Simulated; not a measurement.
Relaxation of Tb(CH2SiH3)3 (C₃H₁₅Si₃Tb) (charge 0, septet) with UKS r2SCAN-D4/def2-SVP.

Positions (Å) and forces (eV/Å) at steps 14, 15, 16, 19, 20, 21, 22, 24 of 24:

```xyz
22
step=14 energy=-49379.5996 eV
Tb    0.080   -0.177   -0.411   -0.024    0.056    0.050
C     2.212    0.030    0.612    0.030    0.018    0.000
Si    3.035    0.325   -1.002    0.021   -0.023    0.030
H     2.365    0.843    1.343   -0.016   -0.033   -0.023
H     2.488   -0.937    1.076   -0.002    0.016   -0.003
H     1.902   -0.032   -2.022    0.034    0.008   -0.027
H     3.316    1.761   -1.311   -0.004   -0.042   -0.010
H     4.168   -0.536   -1.469   -0.051    0.020    0.003
C    -1.106    1.808   -0.108   -0.006   -0.007    0.020
Si   -1.386    2.331    1.657    0.022   -0.012    0.003
H    -0.547    2.605   -0.643   -0.009   -0.002   -0.002
H    -2.088    1.695   -0.615    0.007    0.007   -0.006
H    -2.162    1.280    2.395   -0.004    0.008    0.000
H    -0.073    2.483    2.370   -0.003    0.005    0.003
H    -2.123    3.626    1.851   -0.011    0.000   -0.011
C    -1.147   -1.993    0.510   -0.004   -0.029   -0.010
Si   -1.589   -2.627   -1.153   -0.004   -0.074   -0.084
H    -0.441   -2.647    1.057   -0.009    0.008   -0.005
H    -2.018   -1.778    1.153    0.025    0.005   -0.020
H    -2.955   -2.220   -1.625    0.114   -0.050    0.014
H    -0.639   -1.799   -2.095   -0.083   -0.047    0.047
H    -1.291   -4.041   -1.570   -0.023    0.168    0.032
22
step=15 energy=-49379.6025 eV
Tb    0.058   -0.137   -0.375    0.017   -0.103   -0.110
C     2.212    0.024    0.612    0.021    0.025   -0.008
Si    3.035    0.256   -1.015   -0.006   -0.015   -0.083
H     2.383    0.858    1.316    0.008   -0.048   -0.031
H     2.469   -0.934    1.103   -0.008    0.039   -0.012
H     1.899   -0.059   -2.046   -0.040    0.009    0.093
H     3.379    1.672   -1.357    0.010   -0.051    0.027
H     4.118   -0.668   -1.483   -0.039    0.038    0.055
C    -1.131    1.844   -0.071    0.002    0.007    0.040
Si   -1.411    2.380    1.689   -0.026    0.023   -0.016
H    -0.574    2.637   -0.613   -0.006    0.003    0.003
H    -2.112    1.726   -0.578    0.003    0.004    0.003
H    -2.185    1.333    2.436    0.010   -0.002    0.003
H    -0.100    2.549    2.402   -0.009    0.000   -0.004
H    -2.162    3.670    1.863    0.006    0.001    0.008
C    -1.133   -2.004    0.497    0.017   -0.004    0.002
Si   -1.548   -2.638   -1.173    0.014   -0.013   -0.286
H    -0.421   -2.645    1.050   -0.014    0.003    0.006
H    -2.016   -1.805    1.128    0.016   -0.014   -0.009
H    -2.954   -2.351   -1.631    0.209   -0.081    0.061
H    -0.700   -1.695   -2.122   -0.090   -0.123    0.144
H    -1.108   -4.012   -1.631   -0.095    0.302    0.111
22
step=16 energy=-49379.6118 eV
Tb    0.055   -0.136   -0.390   -0.008    0.065    0.079
C     2.204    0.023    0.609    0.050    0.009   -0.025
Si    3.020    0.230   -1.024    0.017    0.022    0.047
H     2.392    0.860    1.306   -0.013   -0.043   -0.031
H     2.453   -0.934    1.107   -0.014    0.030   -0.009
H     1.853   -0.065   -2.026    0.026   -0.010   -0.014
H     3.394    1.636   -1.371   -0.005   -0.033   -0.006
H     4.086   -0.714   -1.485   -0.053    0.007    0.005
C    -1.133    1.846   -0.063    0.006   -0.008    0.017
Si   -1.418    2.389    1.694    0.001   -0.009   -0.011
H    -0.577    2.639   -0.606   -0.005    0.004   -0.001
H    -2.113    1.726   -0.572   -0.002    0.006   -0.001
H    -2.188    1.341    2.444    0.000    0.004    0.003
H    -0.109    2.564    2.408   -0.007    0.006   -0.002
H    -2.173    3.677    1.864    0.002   -0.001    0.002
C    -1.125   -2.000    0.500    0.016   -0.028   -0.037
Si   -1.520   -2.620   -1.180   -0.058   -0.096   -0.145
H    -0.411   -2.640    1.052   -0.007    0.011   -0.002
H    -2.014   -1.816    1.127    0.024    0.006   -0.024
H    -2.931   -2.382   -1.635    0.137   -0.022    0.022
H    -0.697   -1.650   -2.112   -0.065   -0.106    0.070
H    -1.047   -3.972   -1.645   -0.041    0.187    0.064
22
step=19 energy=-49379.6231 eV
Tb    0.026   -0.061   -0.353   -0.002   -0.005   -0.010
C     2.205    0.050    0.585    0.020   -0.009    0.030
Si    2.992    0.086   -1.074    0.061    0.006   -0.072
H     2.437    0.930    1.211    0.001   -0.040   -0.037
H     2.411   -0.874    1.158    0.004    0.040   -0.027
H     1.763   -0.080   -2.036    0.046    0.007    0.016
H     3.565    1.402   -1.512   -0.048   -0.133    0.039
H     3.876   -1.047   -1.515   -0.094    0.126    0.057
C    -1.187    1.903    0.024    0.006   -0.006   -0.033
Si   -1.470    2.453    1.777   -0.002    0.004    0.024
H    -0.655    2.709   -0.527   -0.004   -0.001    0.006
H    -2.170    1.768   -0.476    0.002   -0.002    0.006
H    -2.192    1.387    2.551    0.008    0.003   -0.003
H    -0.161    2.688    2.473   -0.007   -0.005   -0.003
H    -2.272    3.713    1.945    0.003   -0.006   -0.001
C    -1.113   -1.981    0.459   -0.013   -0.003    0.040
Si   -1.390   -2.625   -1.238   -0.019   -0.007    0.008
H    -0.444   -2.612    1.074   -0.017    0.009   -0.019
H    -2.046   -1.785    1.019    0.026   -0.012   -0.023
H    -2.791   -2.563   -1.761    0.058   -0.012    0.012
H    -0.657   -1.565   -2.126    0.001   -0.013   -0.022
H    -0.725   -3.899   -1.658   -0.029    0.058    0.012
22
step=20 energy=-49379.6250 eV
Tb    0.028   -0.066   -0.358   -0.002    0.003   -0.005
C     2.203    0.049    0.588    0.000   -0.010    0.012
Si    2.991    0.100   -1.069    0.055    0.000   -0.039
H     2.433    0.925    1.219   -0.002   -0.013   -0.020
H     2.415   -0.877    1.154    0.000    0.020   -0.018
H     1.774   -0.077   -2.040    0.014    0.006    0.025
H     3.551    1.420   -1.497   -0.021   -0.051    0.015
H     3.891   -1.014   -1.507   -0.040    0.046    0.025
C    -1.183    1.898    0.013    0.001    0.000   -0.021
Si   -1.463    2.442    1.769   -0.002    0.005    0.016
H    -0.652    2.705   -0.537   -0.003   -0.002    0.005
H    -2.167    1.763   -0.486    0.000   -0.001    0.005
H    -2.186    1.375    2.539    0.003    0.000   -0.002
H    -0.152    2.671    2.464   -0.002   -0.001   -0.002
H    -2.261    3.704    1.941    0.001   -0.004    0.001
C    -1.116   -1.978    0.465   -0.007    0.004    0.015
Si   -1.403   -2.620   -1.230   -0.010   -0.026   -0.004
H    -0.443   -2.610    1.074   -0.008    0.005   -0.015
H    -2.045   -1.785    1.030    0.011   -0.003   -0.014
H    -2.801   -2.545   -1.750    0.015   -0.002    0.006
H    -0.657   -1.580   -2.130    0.002    0.014    0.008
H    -0.758   -3.901   -1.652   -0.006    0.008    0.008
22
step=21 energy=-49379.6236 eV rejected
Tb    0.025   -0.059   -0.363   -0.002   -0.025   -0.005
C     2.197    0.052    0.585   -0.004    0.046   -0.076
Si    2.993    0.099   -1.066   -0.037   -0.069   -0.026
H     2.428    0.939    1.199   -0.004   -0.024    0.082
H     2.419   -0.874    1.143    0.011    0.020    0.073
H     1.777   -0.071   -2.038    0.010    0.007   -0.015
H     3.568    1.405   -1.501    0.016    0.020   -0.004
H     3.875   -1.033   -1.479    0.014    0.006   -0.027
C    -1.191    1.901    0.011    0.010   -0.004    0.038
Si   -1.459    2.437    1.772    0.002   -0.007   -0.010
H    -0.664    2.711   -0.537   -0.016    0.011   -0.016
H    -2.179    1.761   -0.478    0.000    0.012   -0.017
H    -2.172    1.363    2.541    0.002    0.001    0.004
H    -0.144    2.666    2.457    0.001    0.001    0.003
H    -2.260    3.695    1.957   -0.001    0.000    0.002
C    -1.121   -1.968    0.464    0.015    0.001   -0.059
Si   -1.398   -2.620   -1.228    0.010    0.036   -0.026
H    -0.450   -2.605    1.067   -0.017    0.010    0.058
H    -2.055   -1.772    1.015    0.005   -0.012    0.051
H    -2.793   -2.556   -1.754   -0.009   -0.005   -0.011
H    -0.655   -1.573   -2.125   -0.007   -0.013   -0.013
H    -0.740   -3.896   -1.639    0.004   -0.011   -0.005
22
step=22 energy=-49379.6257 eV
Tb    0.026   -0.062   -0.363    0.000   -0.002    0.000
C     2.199    0.052    0.586    0.003   -0.002    0.002
Si    2.992    0.096   -1.068    0.014    0.000   -0.009
H     2.426    0.932    1.212   -0.001   -0.002   -0.006
H     2.415   -0.869    1.157   -0.001    0.006   -0.004
H     1.777   -0.072   -2.041    0.003    0.002    0.006
H     3.564    1.408   -1.498   -0.005   -0.013    0.003
H     3.882   -1.026   -1.498   -0.010    0.010    0.008
C    -1.187    1.901    0.011    0.002    0.000   -0.004
Si   -1.459    2.438    1.771   -0.001    0.001    0.003
H    -0.662    2.711   -0.539   -0.002    0.003    0.001
H    -2.173    1.763   -0.482   -0.002    0.000    0.002
H    -2.173    1.365    2.541    0.003    0.000    0.000
H    -0.146    2.670    2.459    0.000   -0.001   -0.001
H    -2.262    3.696    1.952    0.000   -0.001    0.001
C    -1.119   -1.972    0.463   -0.003    0.000    0.001
Si   -1.400   -2.621   -1.230   -0.003   -0.007    0.001
H    -0.449   -2.604    1.075   -0.001    0.003   -0.004
H    -2.049   -1.777    1.023    0.001    0.001   -0.004
H    -2.797   -2.556   -1.754    0.004   -0.001    0.001
H    -0.659   -1.576   -2.130    0.000    0.004    0.000
H    -0.746   -3.898   -1.646    0.000    0.001    0.002
22
step=24 energy=-49379.6267 eV
Tb    0.012   -0.034   -0.379    0.016    0.000    0.003
C     2.181    0.077    0.576    0.022    0.001   -0.019
Si    2.989    0.053   -1.073   -0.028    0.003    0.025
H     2.406    0.984    1.164   -0.006   -0.011    0.002
H     2.397   -0.819    1.186   -0.004    0.011    0.005
H     1.773   -0.073   -2.050   -0.005   -0.001   -0.010
H     3.635    1.318   -1.534    0.003   -0.002    0.001
H     3.816   -1.129   -1.461    0.004   -0.001   -0.001
C    -1.211    1.919    0.022   -0.005    0.012    0.011
Si   -1.448    2.431    1.796   -0.001   -0.002   -0.008
H    -0.719    2.748   -0.531   -0.007   -0.010    0.006
H    -2.208    1.766   -0.444    0.006    0.003    0.002
H    -2.112    1.331    2.574    0.007    0.005   -0.006
H    -0.122    2.689    2.452   -0.005    0.001   -0.004
H    -2.279    3.664    2.014    0.005   -0.008    0.000
C    -1.133   -1.943    0.445   -0.003   -0.017   -0.020
Si   -1.365   -2.621   -1.246    0.002    0.004    0.008
H    -0.482   -2.566    1.084   -0.006    0.007    0.006
H    -2.080   -1.738    0.974    0.005    0.000    0.004
H    -2.753   -2.626   -1.799    0.016    0.004    0.003
H    -0.651   -1.554   -2.144   -0.010   -0.017   -0.009
H    -0.647   -3.875   -1.626   -0.007    0.017    0.001
```

In the def2 sets Tb takes a core potential; there is no spin–orbit coupling. With an open 4f shell the SCF may have ended on a state above the lowest.

Timing: a run of the r2SCAN-D4/def2-SVP relaxation behind this (22 atoms in its input) took 46 min of wall time on 4 threads of Arm Neoverse V1. The command was `dft run in.yaml --threads 4 --pin off --events-out ev --progress --plain --max-ram 6963MiB`. The host was shared with other jobs. The program was a development build.
